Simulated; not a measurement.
Co V, 23 electrons, occupied as [Ar] 3d5 (the NIST ground configuration).

All-electron calculation, non-relativistic Kohn-Sham, PBEsol, spin-polarised, spherical densities, point nucleus; open shells are filled with parallel spins first. Program: a radial shooting solver on a logarithmic mesh with Libxc functionals.

Energy parts (eV):
total: -37474.520
kinetic: 37445.982
electron-nucleus: -87938.017
Hartree: 14545.140
exchange-correlation: -1527.625

Orbitals (lengths in bohr, moments of r in powers of bohr; <r^-3> diverges for s and p1/2; r(max) is where P^2 peaks; r(90%) holds 90 % of the orbital's charge):
orbital  occ.  eigenvalue (eV)  r(90%)  <r^-3>   r(max)     <r^2>
1s up       1        -7570.140   0.101       -  0.03752  0.004347
1s down     1        -7570.140   0.101       -  0.03752  0.004347
2s up       1        -946.1202   0.401       -   0.2164   0.07922
2s down     1        -942.7564   0.400       -   0.2161   0.07884
2p up       3        -829.6643   0.371   525.8   0.1734   0.06304
2p down     3        -827.1568   0.369   528.4   0.1732   0.06264
3s up       1        -162.1072    1.14       -   0.6718    0.6780
3s down     1        -155.5518    1.15       -   0.6735    0.6861
3p up       3        -126.9799    1.21   70.52   0.6739    0.7358
3p down     3        -120.4997    1.22   68.84   0.6765    0.7496
3d up       5         -68.6237    1.43   7.533   0.6343    0.9244
3d down     0         -62.2457    1.48   7.237   0.6438    0.9885

The highest occupied level is 3d up at -68.624 eV. The electron density at the nucleus is 1.335e+04 e/bohr^3. For comparison, the ionisation energy in NIST's Atomic Spectra Database is 79.5 eV (semi-empirical). In exact Kohn-Sham theory the highest level is minus the ionisation energy, but local and semilocal functionals leave it too shallow, through self-interaction and a potential that decays too fast; potentials with the right tail come closer. Spin moment in Bohr magnetons: 5. The density falls to 0.001 e/bohr^3 at r = 2.46 bohr.

Run time: the calculation behind this took 0.1 s of wall time on one thread (processor not recorded).
